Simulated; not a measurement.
The francium ion Fr27+, 60 electrons, occupied as [Kr] 4d10 4f14. All-electron calculation, non-relativistic Kohn-Sham, LDA (Slater exchange, Perdew-Wang correlation), spin-unpolarised, spherical densities, point nucleus; relativity is left out, which matters for an element this heavy. Program: a radial shooting solver on a logarithmic mesh with Libxc functionals.

Normalised radial functions P(r) = r R(r), r in bohr:

```
   r/bohr * 3p, o 4f (the largest magnitude, 2.66, reaches the edge; | marks zero, & curves that meet)
0.0006575                             &
0.0009808                             &
 0.001452                             &
 0.002165                             &
 0.003205                             o*
 0.004743                             o*
 0.007075                             o *
  0.01047                             o    *
  0.01562                             o       *
  0.02312                             o            *
  0.03421                             o               *
  0.05104                             |o           *
  0.07554                             * o
   0.1118          *                  |    o
   0.1668  *                          |          o
   0.2468            *                |               o
   0.3682                         *   |                o
   0.5449                             *         o
   0.8064                             *  o
    1.203                             &
     1.78                             &
```

3p: eigenvalue -4201.9 eV, 1 radial node at r = 0.0752 bohr, <r> = 0.173 bohr, 90 % of the charge inside 0.257 bohr. 4f: eigenvalue -951.05 eV, 0 radial nodes, <r> = 0.373 bohr, 90 % of the charge inside 0.574 bohr.

Timing: the run behind this needed 0.15 s (wall time) on one thread (processor not recorded).
